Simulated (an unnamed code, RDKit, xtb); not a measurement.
System: 2-ethenylselanylpropane, C$_{5}$H$_{10}$Se, charge 0, multiplicity 1. SMILES: CC(C)[Se]C=C

Atoms: C1, C2, Se3, C4, C5, C6, H7, H8, H9, H10, H11, H12, H13, H14, H15, H16. Bonds: C1-C2, C1-H7, C1-H8, C2-Se3, C2-H9, Se3-C4, C4-C5, C4-C6, C4-H10, C5-H11, C5-H12, C5-H13, C6-H14, C6-H15, C6-H16.

Optimised bond lengths (Å) and angles (degrees) at several levels: GFN-FF with xtb; UFF with RDKit; GFN1-xTB with xtb; GFN2-xTB with xtb; B3LYP-D3(BJ)/def2-TZVP with the unnamed code.

| coordinate | GFN-FF | UFF | GFN1-xTB | GFN2-xTB | B3LYP-D3(BJ)/def2-TZVP |
|---|---|---|---|---|---|
| C1-C2 | 1.313 | 1.332 | 1.325 | 1.323 | 1.327 |
| C1-H7 | 1.074 | 1.085 | 1.082 | 1.077 | 1.083 |
| C2-Se3 | 1.888 | 1.925 | 1.887 | 1.898 | 1.905 |
| C2-H9 | 1.074 | 1.085 | 1.083 | 1.082 | 1.085 |
| Se3-C4 | 1.954 | 1.958 | 1.963 | 2.004 | 1.991 |
| C4-C5 | 1.520 | 1.528 | 1.522 | 1.518 | 1.522 |
| C4-C6 | 1.519 | 1.529 | 1.523 | 1.518 | 1.520 |
| C4-H10 | 1.101 | 1.112 | 1.093 | 1.096 | 1.091 |
| C2-C1-H7 | 122.1 | 120.1 | 121.6 | 121.3 | 120.6 |
| C2-C1-H8 | 120.7 | 120.6 | 122.4 | 121.9 | 122.3 |
